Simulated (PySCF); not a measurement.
PySCF input (TPSSh/def2-TZVPD):

```python
from pyscf import gto, scf, dft

mol = gto.M(
    atom='''
    C    -0.76398450   -0.64348765   -0.34542853
    C     0.63138382   -0.30599936   -0.15763658
    F     1.13636842    0.94468953   -0.62699763
    F     1.43050014   -1.20605568   -0.82546072
    F     1.06125501   -0.30098246    1.14364416
    Cl   -1.81573471    0.66788390    0.42400421
    H    -0.99001814   -0.59596649   -1.41035346
    ''',
    basis='def2-tzvpd',
    charge=-1,
    spin=0,
    verbose=4,
)

mf = dft.RKS(mol, xc='tpssh').density_fit(auxbasis='def2-universal-jkfit')
mf.grids.level = 3
mf.conv_tol = 1e-9
mf.max_cycle = 100
mf.max_memory = 1500
mf.kernel()
if not mf.converged:
    mf = mf.newton()
    mf.kernel(mf.make_rdm1())
mf.analyze()
```

End of the output:

```
Extra cycle  E= -836.739224688766  delta_E= 1.55e-11  |g|= 1.49e-05  |ddm|= 2.84e-05
converged SCF energy = -836.739224688766
**** SCF Summaries ****
Total Energy =                        -836.739224688765944
Nuclear Repulsion Energy =             304.201171876632088
One-electron Energy =                -1774.336229733509299
Two-electron Energy =                  633.395833168111267
Two-electron Coulomb Energy =          704.497626952929409
DFT Exchange-Correlation Energy =      -71.101793784818128
HOMO-LUMO gap [eV] =                     3.485843447578874
**** MO energy ****
MO #1   energy= -101.177065676004  occ= 2
MO #2   energy= -24.4437175098652  occ= 2
MO #3   energy= -24.4375121203925  occ= 2
MO #4   energy= -24.4158264199696  occ= 2
MO #5   energy= -10.1522966871693  occ= 2
MO #6   energy= -9.93085765569788  occ= 2
MO #7   energy= -9.17754164042118  occ= 2
MO #8   energy= -6.92485206940701  occ= 2
MO #9   energy= -6.91700633055259  occ= 2
MO #10  energy= -6.91648837817589  occ= 2
MO #11  energy= -1.07426833323469  occ= 2
MO #12  energy= -1.00358549626651  occ= 2
MO #13  energy= -0.97556634619689  occ= 2
MO #14  energy= -0.625794697210253 occ= 2
MO #15  energy= -0.527282750143712 occ= 2
MO #16  energy= -0.4254119996785   occ= 2
MO #17  energy= -0.370317086646069 occ= 2
MO #18  energy= -0.356502173801929 occ= 2
MO #19  energy= -0.297265018877641 occ= 2
MO #20  energy= -0.251684232016129 occ= 2
MO #21  energy= -0.246781224369097 occ= 2
MO #22  energy= -0.223283534797632 occ= 2
MO #23  energy= -0.201363202141829 occ= 2
MO #24  energy= -0.192046477263438 occ= 2
MO #25  energy= -0.186489592678399 occ= 2
MO #26  energy= -0.181301817284571 occ= 2
MO #27  energy= -0.126795427304337 occ= 2
MO #28  energy= -0.103054540894676 occ= 2
MO #29  energy= 0.00737482505866183 occ= 2
MO #30  energy= 0.135477210031512  occ= 0
MO #31  energy= 0.149112345746761  occ= 0
MO #32  energy= 0.16460458510292   occ= 0
MO #33  energy= 0.171970941247577  occ= 0
MO #34  energy= 0.187921754671752  occ= 0
MO #35  energy= 0.196288686015597  occ= 0
MO #36  energy= 0.20063270292099   occ= 0
MO #37  energy= 0.209127945179923  occ= 0
MO #38  energy= 0.228181257302305  occ= 0
MO #39  energy= 0.233756173736419  occ= 0
MO #40  energy= 0.25508481330846   occ= 0
MO #41  energy= 0.259729245572904  occ= 0
MO #42  energy= 0.273522818848927  occ= 0
MO #43  energy= 0.287992471698952  occ= 0
MO #44  energy= 0.298006866285141  occ= 0
MO #45  energy= 0.311155497707767  occ= 0
MO #46  energy= 0.315397900683455  occ= 0
MO #47  energy= 0.321788657492231  occ= 0
MO #48  energy= 0.332521105133988  occ= 0
MO #49  energy= 0.340102451403326  occ= 0
MO #50  energy= 0.352087398532667  occ= 0
MO #51  energy= 0.371011658500375  occ= 0
MO #52  energy= 0.388160992129068  occ= 0
MO #53  energy= 0.395812054727893  occ= 0
MO #54  energy= 0.399259143520967  occ= 0
MO #55  energy= 0.415926353033833  occ= 0
MO #56  energy= 0.423529795797314  occ= 0
MO #57  energy= 0.433595291537745  occ= 0
MO #58  energy= 0.447150841718663  occ= 0
MO #59  energy= 0.449009844314042  occ= 0
MO #60  energy= 0.460369204136408  occ= 0
MO #61  energy= 0.473838858135162  occ= 0
MO #62  energy= 0.478536910477119  occ= 0
MO #63  energy= 0.484521129077677  occ= 0
MO #64  energy= 0.500580912728188  occ= 0
MO #65  energy= 0.521930067139753  occ= 0
MO #66  energy= 0.545797962414943  occ= 0
MO #67  energy= 0.547202234761934  occ= 0
MO #68  energy= 0.549031040124441  occ= 0
MO #69  energy= 0.563572042374176  occ= 0
MO #70  energy= 0.572697255886893  occ= 0
MO #71  energy= 0.580027456735208  occ= 0
MO #72  energy= 0.606743435921188  occ= 0
MO #73  energy= 0.63050844084136   occ= 0
MO #74  energy= 0.653107075075621  occ= 0
MO #75  energy= 0.657752359009007  occ= 0
MO #76  energy= 0.693689837196653  occ= 0
MO #77  energy= 0.706267526129121  occ= 0
MO #78  energy= 0.72274139860856   occ= 0
MO #79  energy= 0.7329792245857    occ= 0
MO #80  energy= 0.741359356453318  occ= 0
MO #81  energy= 0.757599070665951  occ= 0
MO #82  energy= 0.763960564803644  occ= 0
MO #83  energy= 0.777957135157799  occ= 0
MO #84  energy= 0.785344455865794  occ= 0
MO #85  energy= 0.796535814545794  occ= 0
MO #86  energy= 0.801246439723955  occ= 0
MO #87  energy= 0.814671396368452  occ= 0
MO #88  energy= 0.824070437845164  occ= 0
MO #89  energy= 0.839005983483973  occ= 0
MO #90  energy= 0.854293391129089  occ= 0
MO #91  energy= 0.869765588263175  occ= 0
MO #92  energy= 0.883396014824768  occ= 0
MO #93  energy= 0.887527707629944  occ= 0
MO #94  energy= 0.914240971509829  occ= 0
MO #95  energy= 0.918742150615344  occ= 0
MO #96  energy= 0.932543626690072  occ= 0
MO #97  energy= 0.961297116889492  occ= 0
MO #98  energy= 0.972411641988344  occ= 0
MO #99  energy= 0.980716884411598  occ= 0
MO #100 energy= 0.986129151887636  occ= 0
MO #101 energy= 1.02144853225442   occ= 0
MO #102 energy= 1.03679727480383   occ= 0
MO #103 energy= 1.06801947927188   occ= 0
MO #104 energy= 1.10779038111768   occ= 0
MO #105 energy= 1.12166599703951   occ= 0
MO #106 energy= 1.1265542566889    occ= 0
MO #107 energy= 1.13573003139615   occ= 0
[...]
```

It need not be the lowest isomer of its formula. Whether it binds its extra electron was not tested at this geometry.
